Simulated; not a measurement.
cis-[V(NH3)2(ox)2]- (C₄H₆N₂O₈V⁻). Total charge -1; triplet. Geometry PBE-D4/def2-SVP, basis def2-TZVP.

| run | HOMO (eV) | LUMO (eV) |
| --- | --- | --- |
| A | -4.41 | 2.42 |
| B | -7.60 | 4.53 |
| C | -0.30 | 0.21 |
| D | -2.77 | 1.29 |
| E | -0.91 | 0.18 |

Single mean-field runs in def2-TZVP are fitted with def2-universal-jkfit.

HOMO and LUMO are taken over both spins.

The runs used CAM-B3LYP, HF, PBE, PBE0, r2SCAN. Estimate which is which.

A CAM-B3LYP (range-separated); B HF (100 % exact exchange); C PBE (0 % exact exchange); D PBE0 (25 % exact exchange); E r2SCAN (0 % exact exchange). Exact exchange lowers occupied and raises empty levels; among semilocal functionals meta-GGAs tend to open the gap a little, and such runs are hard to tell apart. The gap grows from 0.51 eV (PBE) to 12.13 eV (HF).

Run times: 5 timed runs behind this (inputs of 21 atoms) took 7 to 17 s of wall time each (median 11 s), on one NVIDIA H100 GPU, with 2 threads of AMD EPYC 7R13. The hosts and some GPUs were shared with other jobs. The program was a development build.
